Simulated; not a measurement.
Basis-set series for `F/C(Br)=C\[SiH3]`. Total charge 0; spin multiplicity 1. All single points use the PBE0-D4/def2-TZVP geometry.

```csv
functional,basis,functions,energy (Eh),HOMO (eV),LUMO (eV)
PBE0-D4,def2-SVP,112,-3040.93158,-7.58,-0.69
PBE0-D4,def2-TZVPP,239,-3041.55381,-7.65,-0.85
ωB97M-V,def2-SVP,112,-3041.30498,-9.71,1.46
ωB97M-V,def2-TZVPP,239,-3041.93264,-9.80,1.21
```

(1) Give the rows for def2-QZVPP. (Estimate.)

Answers

(1) Computed: 
```
functional       basis  functions  energy (Eh)  HOMO (eV)  LUMO (eV)
   PBE0-D4  def2-QZVPP        450  -3041.62537      -7.66      -0.89
   ωB97M-V  def2-QZVPP        450  -3042.00093      -9.82       1.10
```

Positive LUMOs are unbound and depend on the basis. Scalar relativity is left out up to krypton.

Wall times of runs on this molecule (9 atoms): PBE0-D4/def2-SVP single point, 1.4 s; PBE0-D4/def2-TZVP vibrational analysis, 2.6 min. They ran on 4 threads (processor not recorded). The program was a development build.
